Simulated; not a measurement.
Problem. Bk III, 95 electrons, occupied as [Xe] 4f14 5d10 5f9 6s1.5 6p6 7p0.5 (fractional occupations, a model configuration). Calculated with a radial shooting solver on a logarithmic mesh with Libxc functionals: Dirac Kohn-Sham, B86b exchange with PBE correlation, spin-unpolarised, spherical densities, point nucleus; open shells are shared between the two j in proportion to 2j + 1.

Spin-orbit splittings of the eigenvalues, e(l+1/2) - e(l-1/2), with zeta = 2 splitting/(2l+1) and mean radii in bohr:

| shell | occ. | splitting (eV) | zeta (eV) | <r> j=l-1/2 | <r> j=l+1/2 |
|---|---|---|---|---|---|
| 2p | 6 | 5003 | 3336 | 0.04175 | 0.05270 |
| 3p | 6 | 1169 | 779.4 | 0.1270 | 0.1467 |
| 3d | 10 | 229.3 | 91.73 | 0.1260 | 0.1317 |
| 4p | 6 | 312.9 | 208.6 | 0.2909 | 0.3287 |
| 4d | 10 | 56.33 | 22.53 | 0.3234 | 0.3344 |
| 4f | 14 | 15.33 | 4.379 | 0.3190 | 0.3243 |
| 5p | 6 | 78.59 | 52.39 | 0.6220 | 0.7023 |
| 5d | 10 | 11.68 | 4.671 | 0.7742 | 0.8021 |
| 5f | 9 | 1.504 | 0.4299 | 1.183 | 1.221 |
| 6p | 6 | ? | ? | 1.476 | 1.725 |
| 7p | 0.5 | 1.599 | 1.066 | 3.905 | 4.424 |

Estimate the 6p splitting.

Solution. 12.51 eV (zeta = 8.341 eV).

Cost: the calculation behind this took 0.24 s (wall time) on one thread (processor not recorded).
